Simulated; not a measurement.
Relaxation of closo-2,3-C2B3 (C2H5B3) with RKS PBE0-D4/def2-SVP.

```sh
$ dft run in.yaml --threads 4 --pin off --events-out ev --progress --plain --max-ram 3916MiB
```

```yaml
crystal:
  periodic: [false, false, false]
  atoms:
    - {symbol: C, position_ang: [0.086080, 0.582240, 0.677560]}
    - {symbol: C, position_ang: [0.545020, -0.702670, -0.119260]}
    - {symbol: B, position_ang: [0.715420, 0.721610, -0.744500]}
    - {symbol: B, position_ang: [-0.809200, -0.705160, 0.663820]}
    - {symbol: B, position_ang: [-0.815920, 0.153970, -0.717750]}
    - {symbol: H, position_ang: [0.375480, 1.125140, 1.555540]}
    - {symbol: H, position_ang: [1.308290, -1.452930, -0.056350]}
    - {symbol: H, position_ang: [1.573700, 1.330200, -1.232610]}
    - {symbol: H, position_ang: [-1.317970, -1.380120, 1.458360]}
    - {symbol: H, position_ang: [-1.660900, 0.327710, -1.484800]}
basis:
  gaussian: {orbitals: def2-SVP}
hamiltonian: {xc: pbe0, dispersion: d4}
scf: {omitted_lower_state_checks: [starts]}
output: {orbitals: {seedname: orbitals}}
relax: {f_tol: 0.02, max_steps: 100}
```

Hardware: 4 threads of AMD EPYC 9R45 on a shared host. Wall time 4.9 s.

Positions (Å) and forces (eV/Å) at steps 1, 2, 3, 4, 7, 8, 9 of 9:

```xyz
10
step=1 energy=-4173.5568 eV
C     0.086    0.582    0.678   -0.438   -0.559   -1.029
C     0.545   -0.703   -0.119   -0.920    0.821   -0.182
B     0.715    0.722   -0.745    0.158   -0.362    0.674
B    -0.809   -0.705    0.664    0.724    0.180    0.131
B    -0.816    0.154   -0.718    0.723   -0.141    0.642
H     0.375    1.125    1.556    0.036    0.456    0.504
H     1.308   -1.453   -0.056    0.395   -0.539   -0.120
H     1.574    1.330   -1.233    0.584    0.481   -0.439
H    -1.318   -1.380    1.458   -0.459   -0.501    0.546
H    -1.661    0.328   -1.485   -0.804    0.164   -0.728
10
step=2 energy=-4173.6544 eV
C     0.077    0.585    0.672   -0.126   -0.187   -0.314
C     0.538   -0.703   -0.128   -0.275    0.265   -0.046
B     0.738    0.723   -0.733    0.111   -0.146    0.298
B    -0.797   -0.713    0.684    0.320    0.060    0.091
B    -0.811    0.153   -0.714    0.146   -0.029    0.129
H     0.344    1.158    1.555   -0.007    0.107    0.099
H     1.298   -1.478   -0.093    0.073   -0.120   -0.041
H     1.610    1.345   -1.235    0.110    0.128   -0.144
H    -1.320   -1.401    1.492   -0.152   -0.119    0.106
H    -1.677    0.331   -1.500   -0.199    0.040   -0.179
10
step=3 energy=-4173.6653 eV
C     0.075    0.586    0.671   -0.018   -0.009   -0.018
C     0.536   -0.703   -0.130   -0.016    0.016   -0.014
B     0.750    0.721   -0.724    0.041   -0.024    0.059
B    -0.786   -0.716    0.695    0.062    0.005    0.032
B    -0.807    0.152   -0.711   -0.026    0.004   -0.022
H     0.330    1.172    1.554    0.007   -0.008   -0.005
H     1.292   -1.488   -0.109   -0.002    0.007    0.009
H     1.618    1.352   -1.242   -0.031    0.002   -0.022
H    -1.327   -1.408    1.500   -0.023    0.008   -0.026
H    -1.681    0.332   -1.503    0.007   -0.001    0.006
10
step=4 energy=-4173.6659 eV
C     0.078    0.587    0.673    0.022   -0.018   -0.014
C     0.541   -0.702   -0.130    0.006    0.028    0.014
B     0.757    0.717   -0.714   -0.034   -0.044    0.050
B    -0.791   -0.719    0.697    0.039    0.022   -0.013
B    -0.814    0.141   -0.696   -0.064    0.010   -0.054
H     0.328    1.163    1.564   -0.004    0.001   -0.002
H     1.285   -1.498   -0.094   -0.004   -0.001   -0.003
H     1.582    1.365   -1.279    0.010   -0.005    0.014
H    -1.324   -1.413    1.505    0.018    0.004    0.003
H    -1.643    0.360   -1.526    0.010    0.001    0.004
10
step=7 energy=-4173.6665 eV
C     0.077    0.587    0.672    0.018   -0.016   -0.024
C     0.542   -0.701   -0.132    0.000    0.026    0.010
B     0.758    0.714   -0.710   -0.040   -0.023    0.016
B    -0.794   -0.719    0.697   -0.003    0.015   -0.026
B    -0.825    0.134   -0.692    0.001   -0.001    0.002
H     0.324    1.159    1.566   -0.005    0.006    0.005
H     1.278   -1.503   -0.088   -0.001   -0.005   -0.005
H     1.571    1.366   -1.285    0.014    0.003    0.004
H    -1.306   -1.416    1.517    0.008   -0.004    0.012
H    -1.625    0.377   -1.544    0.009   -0.001    0.006
10
step=8 energy=-4173.6416 eV rejected
C     0.078    0.590    0.670    0.056   -0.121   -0.050
C     0.549   -0.694   -0.141    0.031   -0.042    0.143
B     0.767    0.702   -0.689    0.085    0.183   -0.181
B    -0.824   -0.728    0.698   -0.060   -0.177    0.264
B    -0.873    0.093   -0.654   -0.385    0.373   -0.825
H     0.305    1.134    1.587   -0.030    0.003   -0.009
H     1.240   -1.536   -0.049   -0.075    0.074   -0.043
H     1.483    1.390   -1.357   -0.069   -0.107    0.131
H    -1.231   -1.436    1.576    0.061    0.092   -0.100
H    -1.493    0.485   -1.642    0.385   -0.279    0.670
10
step=9 energy=-4173.6668 eV
C     0.078    0.588    0.669   -0.004    0.010    0.006
C     0.541   -0.700   -0.133    0.005   -0.011   -0.006
B     0.757    0.713   -0.707    0.000    0.000    0.000
B    -0.799   -0.721    0.696   -0.002    0.004   -0.008
B    -0.832    0.128   -0.687   -0.004   -0.002    0.001
H     0.316    1.155    1.569    0.003   -0.004    0.001
H     1.272   -1.506   -0.089    0.002    0.002    0.006
H     1.562    1.366   -1.292    0.000    0.002   -0.002
H    -1.290   -1.417    1.530    0.001   -0.001    0.003
H    -1.604    0.393   -1.558   -0.001    0.002   -0.001
```
